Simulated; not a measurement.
## Molecular dynamics of ClH3Sn

Input file:

```yaml
crystal:
  periodic: [false, false, false]
  atoms:
    - { symbol: Sn, position_ang: [-0.618, -0.4077, 0.5485] }
    - { symbol: Cl, position_ang: [1.1446, 0.2907, -1.5395] }
    - { symbol: H, position_ang: [-0.0751, -0.9598, -1.5568] }
    - { symbol: H, position_ang: [-1.1756, 1.2963, 0.8033] }
    - { symbol: H, position_ang: [0.7242, -0.2195, 1.7445] }
magnetization:
  spin_polarized: true
basis:
  gaussian: { orbitals: def2-SVP }
hamiltonian:
  xc: hf
md:
  timestep: 0.5
  n_steps: 150
  ensemble: nve
  temperature: 100.0
  initial_velocities: maxwell_boltzmann
  seed: 984210
```

Launched with:

```bash
$ dft run input.yaml --threads 1 --pin off --max-ram 2048MiB --backend cpu --events-out ev --progress --plain --runs-dir out
```

It starts from a rough guess of a transition structure, not a stationary point.

Output, in part (one step line in 6, the closing report, with atoms numbered from 0):

```
md step     0: t =     0.00 fs  T =   100.0 K  F+E_penalty+E_count = -18349.78780805 eV  E_kin = 0.038778 eV  conserved = -18349.74903005 eV  (132 SCF iters)
md step     6: t =     3.00 fs  T =  1212.9 K  F+E_penalty+E_count = -18350.21911933 eV  E_kin = 0.470351 eV  conserved = -18349.74876812 eV  (101 SCF iters)
md step    12: t =     6.00 fs  T =  3247.5 K  F+E_penalty+E_count = -18351.02605242 eV  E_kin = 1.259314 eV  conserved = -18349.76673816 eV  (31 SCF iters)
md step    18: t =     9.00 fs  T =  1836.5 K  F+E_penalty+E_count = -18350.47595700 eV  E_kin = 0.712139 eV  conserved = -18349.76381832 eV  (31 SCF iters)
md step    24: t =    12.00 fs  T =  1986.0 K  F+E_penalty+E_count = -18350.51991164 eV  E_kin = 0.770144 eV  conserved = -18349.74976736 eV  (35 SCF iters)
md step    30: t =    15.00 fs  T =   513.2 K  F+E_penalty+E_count = -18349.94776609 eV  E_kin = 0.199011 eV  conserved = -18349.74875507 eV  (56 SCF iters)
md step    36: t =    18.00 fs  T =   653.3 K  F+E_penalty+E_count = -18350.00273069 eV  E_kin = 0.253339 eV  conserved = -18349.74939173 eV  (56 SCF iters)
md step    42: t =    21.00 fs  T =  1480.2 K  F+E_penalty+E_count = -18350.32434575 eV  E_kin = 0.573985 eV  conserved = -18349.75036103 eV  (40 SCF iters)
md step    48: t =    24.00 fs  T =  1994.8 K  F+E_penalty+E_count = -18350.52279229 eV  E_kin = 0.773542 eV  conserved = -18349.74925032 eV  (31 SCF iters)
md step    54: t =    27.00 fs  T =  3444.5 K  F+E_penalty+E_count = -18351.08380443 eV  E_kin = 1.335719 eV  conserved = -18349.74808530 eV  (30 SCF iters)
md step    60: t =    30.00 fs  T =  5367.8 K  F+E_penalty+E_count = -18351.83329881 eV  E_kin = 2.081530 eV  conserved = -18349.75176919 eV  (30 SCF iters)
md step    66: t =    33.00 fs  T =  4178.1 K  F+E_penalty+E_count = -18351.36852703 eV  E_kin = 1.620185 eV  conserved = -18349.74834160 eV  (39 SCF iters)
md step    72: t =    36.00 fs  T =  3468.4 K  F+E_penalty+E_count = -18351.09327626 eV  E_kin = 1.344961 eV  conserved = -18349.74831536 eV  (49 SCF iters)
md step    78: t =    39.00 fs  T =  3631.6 K  F+E_penalty+E_count = -18351.15678306 eV  E_kin = 1.408272 eV  conserved = -18349.74851084 eV  (48 SCF iters)
md step    84: t =    42.00 fs  T =  4273.3 K  F+E_penalty+E_count = -18351.40710682 eV  E_kin = 1.657118 eV  conserved = -18349.74998884 eV  (40 SCF iters)
md step    90: t =    45.00 fs  T =  3736.7 K  F+E_penalty+E_count = -18351.19829558 eV  E_kin = 1.449026 eV  conserved = -18349.74926927 eV  (52 SCF iters)
md step    96: t =    48.00 fs  T =  3795.6 K  F+E_penalty+E_count = -18351.21999259 eV  E_kin = 1.471847 eV  conserved = -18349.74814559 eV  (36 SCF iters)
md step   102: t =    51.00 fs  T =  5374.9 K  F+E_penalty+E_count = -18351.83430725 eV  E_kin = 2.084285 eV  conserved = -18349.75002198 eV  (38 SCF iters)
md step   108: t =    54.00 fs  T =  5748.3 K  F+E_penalty+E_count = -18351.97818543 eV  E_kin = 2.229087 eV  conserved = -18349.74909831 eV  (45 SCF iters)
md step   114: t =    57.00 fs  T =  5716.2 K  F+E_penalty+E_count = -18351.96582515 eV  E_kin = 2.216625 eV  conserved = -18349.74919997 eV  (45 SCF iters)
md step   120: t =    60.00 fs  T =  5110.5 K  F+E_penalty+E_count = -18351.73191701 eV  E_kin = 1.981736 eV  conserved = -18349.75018101 eV  (30 SCF iters)
md step   126: t =    63.00 fs  T =  3298.1 K  F+E_penalty+E_count = -18351.02576113 eV  E_kin = 1.278956 eV  conserved = -18349.74680491 eV  (30 SCF iters)
md step   132: t =    66.00 fs  T =  3522.7 K  F+E_penalty+E_count = -18351.11574210 eV  E_kin = 1.366034 eV  conserved = -18349.74970807 eV  (30 SCF iters)
md step   138: t =    69.00 fs  T =  4096.2 K  F+E_penalty+E_count = -18351.33705503 eV  E_kin = 1.588408 eV  conserved = -18349.74864676 eV  (29 SCF iters)
md step   144: t =    72.00 fs  T =  4857.6 K  F+E_penalty+E_count = -18351.63213408 eV  E_kin = 1.883668 eV  conserved = -18349.74846604 eV  (42 SCF iters)
md step   150: t =    75.00 fs  T =  6126.2 K  F+E_penalty+E_count = -18352.12547665 eV  E_kin = 2.375630 eV  conserved = -18349.74984614 eV  (27 SCF iters)
Total energy: -18352.12547665 eV, -674.4281717494 hartree
Atom 0 at    -0.506532    -0.356050     0.420865 Å, force    -3.882037    -2.552325     4.082035 eV/Å
Atom 1 at     0.820793     0.168646    -1.146711 Å, force     3.947090     1.919178    -4.361045 eV/Å
Atom 2 at    -1.025347    -1.972334    -0.343163 Å, force    -0.099395     1.489991     1.113465 eV/Å
Atom 3 at    -1.675054     0.986649     0.662042 Å, force     0.639286    -1.101001    -0.144875 eV/Å
Atom 4 at     0.434370    -0.687608     1.889601 Å, force    -0.604944     0.244156    -0.689579 eV/Å
Dipole moment:    -0.239537     0.010195     0.281384 e Å
```

The run went to its last step. The conserved energy stayed within 4.1 meV per atom of its start (net change -0.16 meV per atom), so the integration is sound. The system heated up, since it started high on the potential surface and ran downhill. A run of 0.075 ps of so small a system gives no equilibrium averages. The orbitals stay closed-shell, which can raise the energy where a bond breaks towards radicals; this wasn't checked here.

The step under study would form Cl2–H3 and break Sn1–Cl2, Sn1–H3. These pairs go: Cl2–H3 1.75 → 2.94 Å, Sn1–Cl2 2.82 → 2.12 Å, Sn1–H3 2.24 → 1.86 Å. In the last frame they stand as before the step (other bonds may differ from the relaxed reactants and products). It ends as one piece, ClH3Sn. Pairs count as bonded within 1.25 times the sum of covalent radii (0.12 Å more for H–H).

Last frame:

```xyz
5
Properties=species:S:1:pos:R:3
Sn -0.506 -0.356 0.421
Cl 0.821 0.169 -1.147
H -1.025 -1.972 -0.343
H -1.675 0.987 0.662
H 0.434 -0.688 1.890
```

Run time: 2.4 min on 1 thread of Arm Neoverse V2, on a shared host, peak memory 0.13 GiB.
